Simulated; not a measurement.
`FC(F)(F)C[O][GaH2]` + H₂ → `CC(F)(F)F` + `[OH][GaH2]` at 600 K and 1 bar (hydrogenolysis of a C–O bond).

Isolated molecules relaxed with PBE0-D4/def2-TZVP; ΔE leaves out vibrations. CBS: MP2 limit from def2 TZ/QZ plus the TZ coupled-cluster correction, frozen cores. This one scheme is used for every species. For Ga outer-core shells are correlated without core-valence functions, which leaves a few kJ/mol of doubt a bond. Scalar relativity is left out up to krypton. Each species was taken in one conformer, which may not be the lowest.

```csv
species,CCSD(T)/CBS energy (Eh),H − E (kJ/mol),S (J/(mol·K))
`FC(F)(F)C[O][GaH2]`,-2377.01253,231.2,490.4
H₂,-1.17544,43.9,150.8
`CC(F)(F)F`,-377.30189,183.0,353.9
`[OH][GaH2]`,-2000.92981,103.5,310.5
```

H − E and S are ideal-gas, rigid-rotor, harmonic terms from PBE0-D4/def2-TZVP, for one conformer and one mirror image of each species. For small species the MP2-based limit differs from directly extrapolated CCSD(T) by up to some mEh (0.8 for H₂); such offsets cancel only in part. 1 Eh = 2625.50 kJ/mol, R = 8.31446 J/(mol·K).

**Question.** By hand: ΔE, ΔH, ΔS and ΔG.

**Answer.** ΔE = (-377.30189) + (-2000.92981) − (-2377.01253) − (-1.17544) = -0.04373 Eh = -114.8 kJ/mol. Δ(H − E) = 183.0 + 103.5 − 231.2 − 43.9 = 11.4, so ΔH = -103.4 kJ/mol. ΔS = 353.9 + 310.5 − 490.4 − 150.8 = 23.2 J/(mol·K). ΔG = -103.4 − 600 × (23.2)/1000 = -117.3 kJ/mol.

**Question.** By hand: the equilibrium constant, and the temperature at which ΔG would vanish if ΔH and ΔS stayed fixed.

**Answer.** log₁₀ K = −ΔG/(RT ln 10) = 10.2. ΔH and −TΔS have one sign here, so there is no such temperature.

ΔH outweighs TΔS. A doubt of 5 kJ/mol in ΔE shifts log₁₀ K by 0.4 here. Other conformers and mirror images would add mixing entropy, several J/(mol·K) or more a flexible species. Modes under 60 cm⁻¹, often nearly free rotors, make the harmonic entropy too high. These are equilibria of isolated gas molecules and say nothing of rates. Largest T1 diagnostic: 0.015 (customary marks: 0.02 for closed shells, 0.045 for open ones).

Wall times of runs on species here (2 to 11 atoms): PBE0-D4/def2-TZVP relaxation (4 runs), 0.15 s to 2 min each; PBE0-D4/def2-TZVP vibrational analysis (4 runs), 0.15 s to 4.6 min each. They ran on 2 to 4 threads of Arm Neoverse V2 (where recorded). Some hosts were shared, so the times are rough. The program was a development build.
